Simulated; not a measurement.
A set of 12 reactions (ligand exchange), with CCSD(T)/CBS values in kJ/mol:

```tsv
reaction	ΔE
`[SiH3][B]1[O][GeH2]1` + `C=CNC` → `C=CN(C)[SiH3]` + `[BH]1[O][GeH2]1`	-55.6
`[SiH3][B]1[O][GeH2]1` + `O[Si](O)(F)O[SiH3]` → `O[Si](F)(O[SiH3])O[SiH3]` + `[BH]1[O][GeH2]1`	-103.1
`BN[SiH]1CN1` + `NC(=O)S` → `BNC(=O)S` + `N[SiH]1CN1`	10.3
`B[SiH2]Cl` + `N[SiH3]` → `[SiH3]N[SiH2]Cl` + BH₃	-91.6
`F[SiH2]S[SiH3]` + `N=C(N)S` → `N=C(S)N[SiH2]F` + `[SiH3]S`	0.6
`C=CB(C)Cl` + H₂Se → `CB(Cl)[SeH]` + `C=C`	-50.9
`[CH3][GaH][F]` + `O[SiH3]` → `[F][GaH][O][SiH3]` + CH₄	-87.0
`C[SiH](O)O[SiH](O)O` + `O[SiH2]F` → `O[SiH](O)O[SiH2]F` + `C[SiH](O)O`	7.4
`B[Si](F)(F)[SiH3]` + `CBNC` → `BN(C)BC` + `F[SiH](F)[SiH3]`	-132.4
`FC[S][SnH2][Cl]` + HBr → `[Cl][SnH2][Br]` + `FCS`	-40.7
`C[SiH](F)[SiH2]O` + `N[SiH](O)O` → `C[SiH](F)N[SiH](O)O` + `O[SiH3]`	-100.5
`CO[SiH2]S[SiH2]Cl` + PH₃ → `CO[SiH2]P` + `S[SiH2]Cl`	53.1
```

Isolated molecules relaxed with PBE0-D4/def2-TZVP; ΔE leaves out vibrations. CCSD(T)/CBS adds triple-zeta CCSD(T) − MP2 to the extrapolated MP2 energy (def2 sets, frozen cores). This one scheme is used for every species. DFT in def2-TZVPP. B3LYP here is the variant with VWN-RPA as its local correlation; programs differ in this. def2 core potentials past Kr. For Br, Ga, Ge, Se, Sn outer-core shells are correlated without core-valence functions, which leaves a few kJ/mol of doubt a bond. Scalar relativity is left out up to krypton. One conformer a species, not always the lowest.

Question: Give the mean, mean absolute and largest difference (level minus CCSD(T)/CBS, kJ/mol) for: PBE-D4, PBE0-D4, B3LYP-D4, ωB97X-V, B2PLYP, PBE, r2SCAN, PBE0, MP2/def2-TZVPP, CCSD(T)/def2-TZVPP, HF/def2-QZVPP, MP2/def2-QZVPP, SCS-MP2/def2-QZVPP, MP2/CBS(def2). (Estimate.)

Answer: the program gave:
```csv
level,mean,mean absolute,largest
PBE-D4,9.8,10.8,23.7
PBE0-D4,6.4,7.0,14.1
B3LYP-D4,1.6,2.4,5.5
ωB97X-V,1.4,2.5,5.4
B2PLYP,-0.7,2.3,-5.6
PBE,10.1,12.8,25.8
r2SCAN,3.1,4.6,10.1
PBE0,6.7,9.4,16.8
MP2/def2-TZVPP,-3.6,5.2,-9.7
CCSD(T)/def2-TZVPP,-0.4,1.8,-5.8
HF/def2-QZVPP,-8.2,10.2,-29.9
MP2/def2-QZVPP,-3.6,4.9,-9.9
SCS-MP2/def2-QZVPP,-4.4,4.8,-10.5
MP2/CBS(def2),-3.1,4.6,-9.8
```

The largest T1 diagnostic in the set is 0.017, for `[BH]1[O][GeH2]1` (customary mark 0.02).

CCSD(T)/CBS is a level of theory with its own doubt, and the functionals carry their triple-zeta basis error, so these figures describe this set and don't rank the functionals.

Wall times of runs on species here (2 to 15 atoms): PBE-D4/def2-TZVPP single point (45 runs), 0.3 to 10 s each on 2 to 4 threads, plus one NVIDIA H100 GPU for 4 of the runs; wB97X-V/def2-TZVPP single point (45 runs), 0.75 to 20 s each on 2 to 4 threads, plus one NVIDIA H100 GPU for 4 of the runs; MP2/def2-QZVPP single point (36 runs), 4.3 to 74 s each on 2 to 4 threads, plus one NVIDIA H100 GPU for 4 of the runs; PBE0-D4/def2-TZVP vibrational analysis (35 runs), 1.7 s to 11 min each on 2 to 4 threads, plus one NVIDIA H100 GPU for one of the runs. They ran on various AMD EPYC, Arm Neoverse and Intel Xeon processors (where recorded). Some hosts and some GPUs were shared with other jobs. The program was a development build.
